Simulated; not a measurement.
Species: a nucleus of charge 92.8 with 91 electrons. Configuration: [Rn] 5f5.

Method: Dirac Kohn-Sham, PBEsol, spin-unpolarised, spherical densities, finite nucleus; open shells fill j = l - 1/2 first; Fermi nuclear charge, rms radius 5.7436 fm; computed with a radial shooting solver on a logarithmic mesh with Libxc functionals.

Energy parts (eV):
part                       energy
total                  -780759.40
kinetic                 959058.74
electron-nucleus      -2017147.48
Hartree                 290366.93
exchange-correlation    -13037.59

Orbitals (lengths in bohr, moments of r in powers of bohr; r(max) is where P^2 peaks; r(90%) holds 90 % of the orbital's charge):
orbital,occ.,eigenvalue (eV),r(max),r(90%),small-component weight
1s1/2,2,-118082.0,0.008007,0.0250,1.30e-01
2s1/2,2,-22133.40,0.04795,0.0884,3.07e-02
2p1/2,2,-21374.45,0.03411,0.0764,3.08e-02
2p3/2,4,-17381.02,0.04315,0.0902,2.60e-02
3s1/2,2,-5607.637,0.1354,0.215,1.05e-02
3p1/2,2,-5256.787,0.1252,0.207,1.05e-02
3p3/2,4,-4334.688,0.1431,0.232,9.08e-03
3d3/2,4,-3771.231,0.1099,0.208,8.97e-03
3d5/2,6,-3584.897,0.1147,0.215,8.61e-03
4s1/2,2,-1440.436,0.3011,0.452,3.84e-03
4p1/2,2,-1280.905,0.2968,0.455,3.74e-03
4p3/2,4,-1039.374,0.3316,0.506,3.19e-03
4d3/2,4,-783.2394,0.3192,0.514,2.98e-03
4d5/2,6,-738.9098,0.3291,0.529,2.84e-03
4f5/2,6,-402.0327,0.2793,0.537,2.50e-03
4f7/2,8,-390.3949,0.2836,0.544,2.45e-03
5s1/2,2,-326.2082,0.6244,0.927,1.24e-03
5p1/2,2,-263.6839,0.6417,0.972,1.15e-03
5p3/2,4,-205.9120,0.7140,1.09,9.56e-04
5d3/2,4,-114.0381,0.7708,1.24,7.59e-04
5d5/2,6,-105.4956,0.7946,1.29,7.16e-04
5f5/2,5,-11.9384,1.037,2.48,2.93e-04
5f7/2,0,-11.0965,1.060,2.59,2.76e-04
6s1/2,2,-56.9713,1.336,2.09,2.93e-04
6p1/2,2,-39.2205,1.462,2.37,2.30e-04
6p3/2,4,-30.2645,1.667,2.74,1.73e-04

The highest occupied level is 5f5/2 at -11.938 eV. Summed over all electrons, <r^2> = 59.21 bohr^2, which gives a Langevin (diamagnetic) susceptibility term of -46.9 x 10^-6 cm^3/mol. The density falls to 0.001 e/bohr^3 at r = 3.87 bohr. The electron density at the nucleus is 6.631e+06 e/bohr^3.

Time and hardware: the calculation behind this took 0.15 s of wall time on one thread (processor not recorded).
